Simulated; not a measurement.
## Worked example: C2H8Si + As(CH3)2(SiH3) → C2H10Si2 + AsH(CH3)2

Species: C2H8Si `CC[SiH3]`, singlet; As(CH3)2(SiH3), singlet; C2H10Si2 `[SiH3]CC[SiH3]`, singlet; AsH(CH3)2 (dimethylarsine), singlet. The partners trade H for SiH3: C–H and As–SiH3 bonds give way to C–SiH3 and As–H.

Shapes, held fixed at every level: PBE0-D4/def2-TZVP. Flexible molecules stand in one conformer, not always the lowest. Programs: an electronic-structure code. The zero-point and thermal change to 298 K, harmonic and unscaled (PBE0-D4/def2-TZVP), is -7.1 kJ/mol.

At CCSD(T)/def2-TZVPP; 1 Eh = 2625.50 kJ/mol:

| species | energy (Eh) |
| --- | --- |
| C2H8Si | -369.925981 |
| As(CH3)2(SiH3) | -2605.000870 |
| C2H10Si2 | -660.175415 |
| AsH(CH3)2 | -2314.736640 |

Work out ΔH(298 K) of the reaction at this level.


1. Products less reactants: (-660.175415) + (-2314.736640) − [(-369.925981) + (-2605.000870)] = 0.014796 Eh = +38.8 kJ/mol.
2. With the thermal change: +38.8 + (-7.1) = +31.7 kJ/mol.

Other levels give +28.5 (CCSD/def2-SVP) to +38.6 kJ/mol (PBE-D4/def2-TZVPP). No measured value is set beside it here. Relativity is left out for As unless named. Correlated rows may include outer-core shells of As, which these sets cover unevenly.

Run times: 28 timed runs behind this (inputs of 10 to 14 atoms) took 1.5 s to 3.5 min of wall time each (median 6.5 s), on 2 to 4 threads of AMD EPYC 7R13 (where recorded), plus one NVIDIA H100 GPU for 6 of the runs. Some hosts and some GPUs were shared with other jobs. The program was a development build.
